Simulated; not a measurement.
Coupled-cluster diagnostics for the cluster Mo₂C₂.

Geometry of the singlet (PBE0-D4/def2-TZVP):

```xyz
4

Mo    0.7544   -0.3128   -1.0785
Mo    0.7998   -0.5598    0.9364
C    -1.0354   -0.0819    0.4283
C    -0.5188    0.9544   -0.2863
```

In the def2 sets Mo takes a core potential; there is no spin–orbit coupling. Correlated methods freeze 2 core orbitals; core or outer-core shells of Mo are correlated, in sets that lack core-valence functions. Another isomer (triplet) lies 0.62 eV lower at PBE0-D4/def2-TZVP; other spin states weren't run for this one.

**Question.** Estimate the CCSD(T) correlation energy, the shares of MP2 and (T), T1 and the reference's ⟨S²⟩ for: charge 0, singlet, own geometry in def2-TZVPP; and the rough time on 4 threads of Arm Neoverse V1 on a shared host.

**Answer.** 
```tsv
state	basis	correlation (eV)	MP2 share (%)	(T) share (%)	T1	⟨S²⟩ (pure)	wall time	remarks
charge 0, singlet, own geometry	def2-TZVPP	-39.761	104.4	7.5	0.095	0.00 (0.00)	2.2 min	large T1, restricted SCF unstable
```
Customary marks for T1 are 0.02 (closed shells), 0.045 (open shells) and about 0.05 (3d metals). T1 exceeds 0.02 in 1 of 1 rows and 0.045 in 1; the higher it lies, the less the single-reference result can be trusted.
